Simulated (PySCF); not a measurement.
## Predicted spectroscopic data

- structure optimised with GFN2-xTB
- GIAO PBE0/pcSseg-1 shieldings
- run in PySCF 2.14.0 with density-fitted response routines
- one computed conformer, relativity neglected, equivalent nuclei averaged, isolated molecule

Chemical shifts δ = σref − σ; ¹H (σref 31.72), ¹³C (σref 186.93) vs TMS, all at this level. Splittings of carbon signals by F and P are missing where no couplings were computed. Where no couplings were computed, multiplicities follow the n + 1 count of equivalent neighbours, and m marks all less simple cases (inequivalent or close neighbours, rings, F or P nearby). Shifts are as computed. Against solution values, carbons near 30 ppm lie about +3 ppm off and those near 130 ppm about +5 ppm. Of 1211 compounds with measured shifts, 218 miss one by over three times the rms of a fit or turn the order of signals round; such compounds aren't used in these exercises.

**1.** SMILES Cc1cccc2c(F)nnn12, C7H6FN3. ¹H NMR (400 MHz, computed): δ 7.89 (m, 1H), 7.40 (m, 1H), 7.03 (d, 1H), 3.02 (s, 3H). ¹³C{¹H} NMR (computed): δ 163.1, 141.0, 128.3, 125.5, 120.4, 118.7, 20.0.

**2.** `CP1(=O)CCC(=O)CC1`, C6H11O2P. ¹H NMR (400 MHz, computed): δ 3.38 (m, 2H), 2.40 (m, 2H), 2.12 (m, 2H), 1.58 (m, 2H), 1.34 (m, 3H). ¹³C{¹H} NMR (computed): δ 215.5, 39.3, 35.8, 19.1.

**3.** `C=C(F)[Si]1(C(C)=O)[SiH2]O[SiH2]1`, C4H9FO2Si3. ¹H NMR (400 MHz, computed): δ 6.19 (m, 1H), 6.09 (m, 2H), 6.07 (m, 2H), 5.84 (m, 1H), 2.88 (s, 3H). ¹³C{¹H} NMR (computed): δ 238.6, 174.1, 118.3, 43.1.

Timing: 3 timed runs behind this (PBE0/pcSseg-1 NMR shielding; inputs of 17 to 20 atoms) took 39 to 80 s of wall time each, on one thread of Arm Neoverse V1. The hosts were shared with other jobs, which can slow a run.
